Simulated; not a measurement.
C₆H₁₅NbO₃Se⁺, that is NbSe(OEt)3 with one electron fewer. The state is a doublet with charge 1. Geometry r2SCAN-D4/def2-SVP, that of the neutral singlet; atoms count from 1.

```xyz
26

Nb   -0.0211   -0.0456   -0.0892
Se    0.5876    0.7985    1.9743
O     0.7321    1.0253   -1.4347
C     1.5563    2.1214   -1.7774
C     2.9948    1.8798   -1.3672
H     1.4764    2.2671   -2.8697
H     1.1596    3.0312   -1.2902
H     3.6240    2.7388   -1.6489
H     3.0634    1.7417   -0.2765
H     3.3944    0.9803   -1.8613
O    -1.8940   -0.0238   -0.2220
C    -3.1275    0.3388    0.3659
C    -3.2724    1.8443    0.4586
H    -3.9312   -0.0976   -0.2541
H    -3.1927   -0.1213    1.3692
H    -4.2422    2.1101    0.9082
H    -2.4716    2.2674    1.0856
H    -3.2161    2.3029   -0.5411
O     0.6137   -1.8063   -0.2380
C     1.2691   -2.8971    0.3778
C     0.4548   -3.4507    1.5296
H     1.4304   -3.6673   -0.3977
H     2.2632   -2.5634    0.7283
H     0.9742   -4.3052    1.9914
H     0.3067   -2.6771    2.2996
H    -0.5319   -3.7923    1.1797
```

In the def2 sets Nb takes a core potential; there is no spin–orbit coupling.

**Question.** Estimate the Mulliken populations from the PBE0/def2-SVP orbitals of the program.

**Answer.** 
```csv
atom,charge (e),spin (α − β),d electrons
Nb1,1.14,-0.02,2.90
Se2,0.10,0.89,–
O3,-0.49,0.07,–
C4,0.13,0.00,–
C5,-0.15,0.01,–
H6,0.10,0.00,–
H7,0.09,0.01,–
H8,0.10,0.00,–
H9,0.06,0.00,–
H10,0.09,0.00,–
O11,-0.50,0.01,–
C12,0.14,0.00,–
C13,-0.15,0.00,–
H14,0.09,0.00,–
H15,0.08,0.00,–
H16,0.09,0.00,–
H17,0.07,0.00,–
H18,0.09,0.00,–
O19,-0.50,0.02,–
C20,0.14,0.00,–
C21,-0.15,0.00,–
H22,0.09,0.00,–
H23,0.09,0.00,–
H24,0.09,0.00,–
H25,0.06,0.00,–
H26,0.09,0.00,–
```
Mulliken values and Mayer orders depend strongly on the basis.

**Question.** Where does the spin sit?

**Answer.** Summed by element: Nb -0.02, Se 0.89, O 0.10, C 0.01, H 0.02, of 1 unpaired in all. Largest on single atoms: Se2 0.89, O3 0.07, Nb1 -0.02.

**Question.** And the Mayer bond orders between bonded heavy atoms (over 0.3)?

**Answer.** Nb1–Se2 1.63 (2.31 Å); Nb1–O3 1.25 (1.88 Å); Nb1–O11 1.24 (1.88 Å); Nb1–O19 1.24 (1.88 Å); O3–C4 0.83 (1.41 Å); C4–C5 1.09 (1.52 Å); O11–C12 0.83 (1.41 Å); C12–C13 1.09 (1.52 Å); O19–C20 0.84 (1.41 Å); C20–C21 1.09 (1.52 Å).
